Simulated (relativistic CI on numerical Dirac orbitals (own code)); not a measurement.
**What each ingredient does to the levels of Es¹⁸⁺**

Base calculation: Dirac-Coulomb-Breit CI, separate exchange-only KLI orbitals for each configuration, a model potential for QED, unscaled Slater integrals.

CI space (outside the closed core [Xe] 4f14): 5d10.5f.6s2, 5d10.6s2.6p, 5d10.5f3, 5d10.5f2.6s, 5d10.5f.6s.6p, 5d10.6s.6p2, 5d10.5f2.6p, 5d10.5f.6s.6d, 5d10.6s2.5g, 5d10.6s2.6d, 5d9.5f2.6s2, 5d10.5f.6s.6f, 5d10.5f2.6d, 5d10.6s2.7s, 5d10.5f.6p.6d, 5d10.5f.6s.6g, 5d10.5f2.7s, 5d10.5f2.5g, 5d10.6s2.6f, 5d10.6s.6p.6f, 5d10.6s.6d2, 5d10.6s2.7p, 5d10.5f2.6f, 5d10.5f.6s.7s, 5d10.5f.6p.7s, 5d10.5f.6p2, 5d10.6p3, 5d10.5g.6p2, 5d10.6p2.6d, 5d10.5f.6d2, 5d10.6p.6d2, 5d10.5g.6d2, 5d10.6d3, 5d10.6s.6p.6d, 5d10.6s.6p.7s, 5d10.6p2.7s, 5d10.6p.6d.7s, 5d10.6s.5g.6p, 5d10.5g.6p.6d, 5d10.5f.5g2, 5d10.5g2.6p, 5d10.5g3, 5d10.5g2.6d, 5d10.5f.6f2, 5d10.6p.6f2, 5d10.5g.6f2, 5d10.6d.6f2. Double excitations out of closed p, d and f shells are left out; levels of such configurations are missing from the list, as are those of other unlisted configurations, and high levels can miss mixing partners. Some configurations lack a partner that the ground configuration has and come out too high, among them 5d9.5f2.6s2, 5d10.6s2.6f, 5d10.6s2.7p, 5d10.6s2.7s.

Variants: (1) Breit term removed. Shifts of the energy above 5d10.5f.6s2 2F°_5/2, in cm⁻¹, for the lowest level and the first level of each name with at least 55 % of one term (blank where a level changes its place among those of its configuration and J or its character, or is not in the variant):

| Level | Base | Δ(1) |
| --- | --- | --- |
| 5d10.5f.6s2 2F°_5/2 | 0.0 | 0.0 |
| 5d10.5f.6s2 2F°_7/2 | 22725.4 | +819.1 |
| 5d10.6s2.6p 2P°_1/2 | 52996.5 | -4781.6 |
| 5d10.5f2.6s 4H_7/2 | 174871.2 | +2892.9 |
| 5d10.5f2.6s 4H_9/2 | 181185.8 | +3017.2 |
| 5d10.5f2.6s 4F_3/2 | 185219.8 | +2793.7 |
| 5d10.5f2.6s 4F_5/2 | 189955.5 | +2808.0 |
| 5d10.5f2.6s 4H_11/2 | 197290.9 | +3772.4 |
| 5d10.5f2.6s 4F_7/2 | 201526.5 | +3497.8 |
| 5d10.5f2.6s 2H_9/2 | 209675.6 | +3651.1 |
| 5d10.5f2.6s 4H_13/2 | 211061.6 | +4266.0 |
| 5d10.5f2.6s 2G_7/2 | 211353.9 | +3574.8 |
| 5d10.5f.6s.6p 4G_5/2 | 218053.4 | -1512.1 |
| 5d10.5f2.6s 4P_1/2 | 218741.8 | +2840.5 |

At this charge transitions that keep the count of f electrons are usually good to a few per cent. Terms inside the open d or f shell come out 10 to 20 % too wide with unscaled integrals. Levels that differ in their count of f electrons can be misplaced by several ten thousand cm⁻¹, since the correlation energy of f electrons is missing or only estimated; rates across such gaps can be off by orders of magnitude.

Ionisation energy from one configuration of each of the two ions, the ground ones as tabulated or assumed: base 355.686 eV. The NIST ASD value (theoretical) is 367 ± 19 eV.

LS names give the leading component of a level, which can be under half, so a name can repeat, a term be missing and a line seem to break the LS rules.

Of two timed runs behind this, the shorter took 3.9 s of wall time and the longer 4.5 s, on one thread of Intel Xeon 6975P-C (Granite Rapids). The hosts were shared with other jobs.
